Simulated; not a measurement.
## Energy profile

The step: AlH₃O₂ ([OH][AlH][OH]) + CH₄O ([CH3][OH]) → CH₅AlO₃ ([CH3][O][Al]([OH])[OH]) + H₂; bonds formed: H2–H5; dative contacts that become bonds: Al1–O6; bonds broken: Al1–H2, H5–O6 (atoms numbered as in the saddle structure below).

```xyz
12
angstrom
Al -0.6917 -0.5100 0.5517
H 0.0860 0.2253 1.9561
O -1.0444 -2.1248 0.9177
O -1.7368 0.5621 -0.2536
H 0.7980 0.2550 1.1748
O 1.0083 -0.1328 0.0233
C 1.4264 0.7802 -0.9787
H -1.7789 -2.6186 0.5630
H -2.6894 0.5344 -0.2130
H 2.4642 1.0632 -0.7951
H 1.3627 0.2926 -1.9531
H 0.7956 1.6732 -0.9932
```

Electronic energies by CCSD(T) at an estimated basis limit (MP2 extrapolated from triple and quadruple zeta, plus CCSD(T) − MP2 in triple zeta), on PBE0-D4/def2-TZVP structures; CH₇AlO₃, closed shell; no counterpoise correction. Computed with an electronic-structure code (basis: def2-TZVPP and def2-QZVPP); correlated methods freeze the cores. Extrapolation: Hartree–Fock as exp(−7.88 √X), correlation as X^−2.97.

**Question.** Give the profile in kJ/mol, counted from the separated reactants. (To be estimated.)

**Answer.** Computed:
```tsv
point	kJ/mol
separated: AlH₃O₂ (linked as [OH][AlH][OH]; Al1, H2, O3, O4, H8, H9; singlet) + CH₄O (linked as [CH3][OH]; H5, O6, C7, H10, H11, H12; singlet)	0.0
start structure	-99.6
saddle	-13.3
end structure	-110.2
separated: CH₅AlO₃ (linked as [CH3][O][Al]([OH])[OH]; Al1, O3, O4, O6, C7, H8, H9, H10, H11, H12; singlet) + H₂ (H2, H5; singlet)	-103.6
```
The saddle lies below the separated reactants: the barrier is submerged.

No T1 diagnostic of these runs exceeds 0.013.

The step is the kind of ligand exchange by which a precursor binds to a hydroxyl group, or is hydrolysed, in atomic layer deposition of oxides.

For scale, one of the runs: CCSD(T)/def2-TZVPP, 264 basis functions, launched by `dft run in.yaml --threads 8 --pin off --events-out ev --progress --plain --max-ram 19148MiB`. The run took 61 s on 8 CPU threads of an Intel Xeon Platinum 8259CL (shared host), with 6.7 GiB of host memory at its peak.
